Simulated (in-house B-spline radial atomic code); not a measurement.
The outermost shell (largest non-relativistic mean radius) with and without relativity; Dirac values are averaged over j. Computed with a radial B-spline atomic code at the basis-set limit: non-relativistic Hartree-Fock and Dirac-Hartree-Fock, averages of the configuration (point nuclei without relativity, finite nuclei with it).

```
ion       configuration  outermost shell  radius non-relativistic (bohr)  radius Dirac (bohr)  radius change (%)  level non-relativistic (eV)  level Dirac (eV)  spin-orbit splitting (eV)
  N        [He] 2s2 2p3               2p                          1.4466               1.4467          0.0037859                      -13.841           -13.835                   0.018983
 Mn        [Ar] 3d5 4s2               4s                          3.3494               3.3153             -1.017                       -6.840           -6.9231                          -
 Ni        [Ar] 3d8 4s2               4s                          3.0551               3.0121            -1.4085                       -7.531           -7.6608                          -
 Nb        [Kr] 4d4 5s1               5s                          4.2068               4.0509            -3.7068                       -5.306           -5.5929                          -
 Cd       [Kr] 4d10 5s2                ?                               ?                    ?                  ?                            ?                 ?                          ?
 Es       [Rn] 5f11 7s2                ?                               ?                    ?                  ?                            ?                 ?                          ?
 Cn  [Rn] 5f14 6d10 7s2               7s                          3.6437               2.4988            -31.421                       -6.481           -12.276                          -
```

Problem. Fill in the row of Cd.

Solution. outermost shell: 5s; radius non-relativistic (bohr): 3.2375; radius Dirac (bohr): 3.0888; radius change (%): -4.5928; level non-relativistic (eV): -7.207; level Dirac (eV): -7.6584.

Problem. Fill in the row of Es.

Solution. outermost shell: 7s; radius non-relativistic (bohr): 4.9689; radius Dirac (bohr): 4.1843; radius change (%): -15.791; level non-relativistic (eV): -4.542; level Dirac (eV): -5.4788.

Run times: 14 timed runs behind this took 0.03 to 2.6 s of wall time each (median 0.65 s), on one thread (processor not recorded).
